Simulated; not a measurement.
Reactions of `[SiH3]N[SiH2]Br`.

Computed with an electronic-structure code on PBE0-D4/def2-TZVP structures; ΔE is electronic, products minus reactants. CCSD(T)/CBS adds triple-zeta CCSD(T) − MP2 to the extrapolated MP2 energy (def2 sets, frozen cores). This one scheme is used for every species, atoms too. Functionals use def2-TZVPP. B3LYP here is the variant with VWN-RPA as its local correlation; programs differ in this. Open shells (•) are unrestricted, without spin–orbit coupling. Spin–orbit coupling would lower the free atoms: a little for Si; clearly for Br. Bonds to Br, Ge, Se are less sure, by a few kJ/mol each and by 10 to 20 or more in all where they break to atoms, as the def2 sets lack core-valence functions. Scalar relativity is left out up to krypton. Each species was taken in one conformer, which may not be the lowest.

| reaction | r2SCAN-D4 (kcal/mol) | B2PLYP (kcal/mol) | MP2/CBS(def2) (kcal/mol) | B3LYP-D4 (kcal/mol) | CCSD(T)/CBS(def2) (kcal/mol) |
| --- | --- | --- | --- | --- | --- |
| `[SiH3]N[SiH2]Br` → Br• + `[SiH2]N[SiH3]`• | 99.2 | 97.6 | 109.0 | 96.5 | 104.1 |
| `[SiH3]N[SiH2]Br` → `N[SiH3]` + `[SiH]Br` | 65.7 | 60.6 | 68.2 | 60.6 | 63.3 |
| `[SiH3]N[SiH2]Br` → Br• + 6 H• + N• + 2 Si• | 744.4 | 736.4 | 753.8 | 746.3 | 750.7 |
| `[SiH3]N[SiH2]Br` + BH₃ → `B[SiH2]Br` + `N[SiH3]` | 19.6 | 21.0 | 23.5 | 21.0 | 21.3 |
| `[SiH3]N[SiH2]Br` + `[F][GeH2][SiH2]Cl` → `[SiH3]N[SiH2][SiH2]Cl` + `[F][GeH2][Br]` | 7.8 | 8.7 | 9.5 | 7.4 | 8.8 |
| `[SiH3]N[SiH2]Br` + `C=N` → `C=N[SiH2]N[SiH3]` + HBr | 14.2 | 13.7 | 14.9 | 13.2 | 14.6 |
| `[SiH3]N[SiH2]Br` + H₂S → `[SiH3]N[SiH2]S` + HBr | 9.0 | 9.5 | 10.1 | 9.2 | 9.7 |
| `[SiH3]N[SiH2]Br` → `N[SiH]([SiH3])Br` | 10.8 | 13.2 | 14.4 | 11.9 | 12.8 |
| `[SiH3]N[SiH2]Br` + `O[SiH3]` → `[SiH3]N[SiH2]O[SiH3]` + HBr | -4.5 | -5.1 | -3.6 | -6.2 | -4.9 |
| `[SiH3]N[SiH2]Br` + H₂Se → `[SiH3]N[SiH2][SeH]` + HBr | 8.7 | 9.3 | 8.8 | 8.6 | 8.7 |

Largest T1 diagnostic: 0.014, for `[SiH2]N[SiH3]`•.

Wall-clock times of runs on species here (2 to 14 atoms): PBE0-D4/def2-TZVPP single point (19 runs), 0.25 to 10 s each on 2 to 4 threads, plus one NVIDIA H100 GPU for one of the runs; CCSD(T)/def2-TZVPP single point (19 runs), 0.3 s to 10 min each on 2 to 4 threads, plus one NVIDIA H100 GPU for one of the runs. They ran on various AMD EPYC, Arm Neoverse and Intel Xeon processors (where recorded). Some hosts and some GPUs were shared, and the program was a development build.
